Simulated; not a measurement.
The numbers below are computed, except where a source is named.
Zr III, 38 electrons, occupied as [Kr] 4d2 (the NIST ground configuration). Code: a radial shooting solver on a logarithmic mesh with Libxc functionals. Model: Dirac Kohn-Sham, PBE, spin-unpolarised, spherical densities, finite nucleus; open shells are shared between the two j in proportion to 2j + 1; Fermi nuclear charge, rms radius 4.2694 fm.

Unscreened Slater integrals over Kohn-Sham orbitals (eV). Large and small components are both included.

F0(4d5/2,4d5/2): 12.256
F2(4d5/2,4d5/2): 6.1059
F4(4d5/2,4d5/2): 3.9573
F0(4d5/2,4d3/2): 12.303
F2(4d5/2,4d3/2): 6.1289
G2(4d5/2,4d3/2): 6.1276
G4(4d5/2,4d3/2): 3.9715
F0(4d5/2,4p3/2): 14.300
F2(4d5/2,4p3/2): 6.7526
G1(4d5/2,4p3/2): 8.2182
G3(4d5/2,4p3/2): 4.9765
F0(4d5/2,4p1/2): 14.396
G3(4d5/2,4p1/2): 4.9004
F0(4d3/2,4d3/2): 12.351
F2(4d3/2,4d3/2): 6.1527
F0(4d3/2,4p3/2): 14.377
F2(4d3/2,4p3/2): 6.8136
G1(4d3/2,4p3/2): 8.3195
G3(4d3/2,4p3/2): 5.0383
F0(4d3/2,4p1/2): 14.474
G1(4d3/2,4p1/2): 8.2014
F0(4p3/2,4p3/2): 17.850
F2(4p3/2,4p3/2): 9.3885
F0(4p3/2,4p1/2): 18.046
G2(4p3/2,4p1/2): 9.4766
F0(4p1/2,4p1/2): 18.249

Time and hardware: the run behind this needed 0.1 s of wall time on one thread (processor not recorded).
